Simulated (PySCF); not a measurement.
Molecule: SMILES ClC(Cl)(Cl)Br, CBrCl3.

Bonds (- single, = double, # triple, : aromatic): Cl1-C2 1.766 Å, C2-Cl3 1.766 Å, C2-Cl4 1.766 Å, C2-Br5 1.947 Å.

Geometry PBE0-D3(BJ)/def2-SVP throughout; GIAO in PySCF, gas phase, one conformer, non-relativistic; equivalent atoms averaged; functional PBE0.

Problem. How do the shifts δ (against HCl, TMS, HBr at the same level) depend on the basis set? (ppm; last column core-seconds on shared hosts with different chips, so compare them loosely)

Solution. 
```csv
basis set,functions,Cl1/Cl3/Cl4,C2,Br5,core-s
STO-3G,50,238.3,118.5,687.0,5.2
pcSseg-0,73,597.9,142.5,1674.2,6
6-31G,75,600.6,123.4,1508.5,11
cc-pVDZ,95,569.1,138.5,1449.7,13
6-31G*,100,578.7,123.7,1440.4,16
def2-SVP,100,531.3,136.0,1447.7,12
pcSseg-1,130,639.5,135.2,1649.2,11
aug-cc-pVDZ,140,596.1,134.5,1475.3,15
cc-pVTZ,175,585.7,135.5,1477.6,25
def2-TZVP,190,636.0,137.0,1504.1,29
pcSseg-2,228,621.3,139.3,1573.6,53
```

Problem. Which nucleus moves most, in ppm?

Solution. Br5 (bromine bonded to C): from 687.0 ppm with STO-3G to 1674.2 ppm with pcSseg-0. The smallest spread is 24.1 ppm, at C2.

Problem. Taking the largest basis, pcSseg-2 (228 functions), as the yardstick, rank the others by their worst heavy-atom deviation.

Solution. 6-31G 65.2 ppm (75 functions), def2-TZVP 69.5 ppm (190 functions), pcSseg-1 75.6 ppm (130 functions), cc-pVTZ 96.1 ppm (175 functions), aug-cc-pVDZ 98.4 ppm (140 functions), pcSseg-0 100.6 ppm (73 functions), cc-pVDZ 123.9 ppm (95 functions), def2-SVP 125.9 ppm (100 functions), 6-31G* 133.2 ppm (100 functions), STO-3G 886.6 ppm (50 functions).

Relativistic effects, spin–orbit coupling among them, are left out; they matter for Br and for the light atoms bonded to it.

A small basis that lands close on one nucleus may do so by chance; judge by the trend and by all nuclei.

Hardware used for the timed runs behind this: one thread of Intel Xeon Platinum 8488C (where recorded). Some machines were shared with other jobs.
